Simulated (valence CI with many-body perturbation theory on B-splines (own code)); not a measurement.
# Questions on Ra55+

Method: valence CI with perturbative core correlation (CI+MBPT): five valence electrons over a frozen Dirac-Fock core [Ar] 3d10, a basis of 9 s, 9 p, 8 d, 6 f, 3 g, 1 h functions for each j, with the one-electron correlation potential Σ1 (screened to all orders), the two-electron term Σ2, the three-electron term Σ3, Breit, model QED; selected single and double excitations, second order for the rest (own B-spline code, finite nucleus).

The last digits are not significant, and no measured levels were compared; by estimate large intervals hold to a few tenths of a per cent, small ones and those within an open d or f shell to about a per cent. Among the levels kept, up to 350 cm⁻¹ of a level comes from second order outside the variational space, and about a tenth of that is noise between levels of different J, which matters for small intervals.

Levels are named by their leading jj configuration (3d3/2^4 stands for four electrons in 3d with j = 3/2), which in mixed levels can hold well under half, so a name can repeat and another be missing.

Rates and lifetimes use the calculated energies. Strong lines usually hold to 10 to 20 %, long lifetimes can be off by a factor of two.

Problem. What is the ground level?

Solution. (4s^2 4p1/2^2 4p3/2) J=3/2, composition 48 % 4s²4p³ ²P° + 27 % 4s²4p³ ²D° + 24 % 4s²4p³ ⁴S°, g = 1.343.

Problem. What are the static dipole polarisabilities of the lowest levels?

Solution. (4s^2 4p1/2^2 4p3/2) J=3/2 0.0131 (tensor 0.00075) bohr³, of which the core gives 0.000871.

Problem. Name the longest-lived excited levels whose lifetime is computed, and their main decay.

Solution. (4s^2 4p1/2 4p3/2 4d5/2) J=9/2 at 496.59 eV lives 187 ns, mostly by E2 to (4s^2 4p1/2^2 4d5/2) J=5/2; (4s^2 4p1/2 4p3/2^2) J=5/2 at 241.56 eV lives 30.7 ns, mostly by M1 to (4s^2 4p1/2^2 4p3/2) J=3/2; (4s^2 4p1/2 4p3/2^2) J=1/2 at 250.43 eV lives 13.0 ns, mostly by M1 to (4s^2 4p1/2^2 4p3/2) J=3/2.

Problem. Among levels below 685.85 eV, which E1 lines absorb most strongly from the ground level?

Solution. to (4s^2 4p1/2 4p3/2 4d3/2) J=5/2 at 2.669 nm, f = 0.784; to (4s^2 4p1/2 4p3/2 4d3/2) J=3/2 at 2.655 nm, f = 0.705; to (4s 4p1/2^2 4p3/2^2) J=3/2 at 3.153 nm, f = 0.301.

Problem. Where does the other parity begin?

Solution. At (4s^2 4p1/2^2 4d3/2) J=3/2, 205.07 eV.

Problem. How well does LS coupling describe the low levels?

Solution. Among the lowest 20 levels the leading LS term, summed over configurations, holds 55 % on average. For single configurations the figures are 54 % in LS and 97 % in jj coupling. Terms mix most in the J = 5/2 level at 264.60 eV, where the leading one holds 34 %.

Problem. What is the ionisation energy?

Solution. 3369.6 eV; NIST lists 3368 ± 5 eV (theoretical).

The run behind this needed 3.7 min of wall time on one thread of Arm Neoverse V1. The host was shared, so the time is rough.
